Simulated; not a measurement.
Coupled-cluster diagnostics for B6H⁺ (the lowest singlet isomer of a short search).

Geometry of the singlet (PBE0-D4/def2-SVP):

```xyz
7

B    -0.647    0.623   -1.599
B     0.928   -0.326    0.754
B     1.164    0.219   -0.722
B    -0.433   -0.552    1.535
B     0.820    0.750   -2.156
B    -0.544    0.093   -0.136
H    -1.289   -0.807    2.322
```

Correlated methods freeze 6 core orbitals. The structure comes from a short search, and lower isomers may exist.

(1) Estimate the CCSD(T) correlation energy, the shares of MP2 and (T), T1 and the reference's ⟨S²⟩ for: charge 1, singlet, own geometry in def2-TZVPP; and the rough time on 4 threads of Arm Neoverse V2 on a shared host.

Answers

(1) 
```tsv
state	basis	correlation (eV)	MP2 share (%)	(T) share (%)	T1	⟨S²⟩ (pure)	wall time	remarks
charge 1, singlet, own geometry	def2-TZVPP	-16.346	89.1	7.7	0.026	0.00 (0.00)	26 s	large T1 (0.026), restricted SCF unstable
```
Customary marks for T1 are 0.02 (closed shells), 0.045 (open shells) and about 0.05 (3d metals). T1 exceeds 0.02 in 1 of 1 rows and 0.045 in 0; the higher it lies, the less the single-reference result can be trusted.
